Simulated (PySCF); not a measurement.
Intended: H4BFO3Si, singlet, at the geometry of the source list, PBE0/6-31G, IEF-PCM(water) (PySCF).

Here is a job for PySCF.
```python
from pyscf import gto, scf, dft, solvent

mol = gto.M(
    atom='''
Si   -1.580400   -0.378900   -0.100600
F    -2.280700    0.454100   -1.276200
O    -0.131800    0.270600    0.069700
B     1.227200    0.291700    0.137900
O     1.857400    1.352400    0.679500
O     1.983600   -0.730500   -0.316200
H    -1.540400   -1.755700   -0.571000
H    -2.315800   -0.105000    1.119200
H     1.276800    2.047800    0.986100
H     1.504000   -1.446800   -0.728300
''',
    basis='6-31g',
    charge=0,
    spin=0,
    verbose=3,
)

mf = dft.RKS(mol)
mf.xc = 'pbe0'
mf = mf.PCM()
mf.with_solvent.method = 'IEF-PCM'
mf.with_solvent.eps = 1.78
mf.kernel()
```

It wrote (shortened):

```
WARN: PCM is an experimental feature. It is still in testing.
Features and APIs may be changed in the future.

converged SCF energy = -641.825928003546
```

**Question.** Why isn't this the intended calculation, and what should change?

**Answer.** The optical dielectric constant of water was typed for the static one. The run ends without an error, but with the wrong result: -641.82593 Eh against -641.84114 Eh for the correct input (9.54 kcal/mol). Mend: 78.3553.
```diff
 mf.with_solvent.method = 'IEF-PCM'
-mf.with_solvent.eps = 1.78
+mf.with_solvent.eps = 78.3553
 mf.kernel()
```
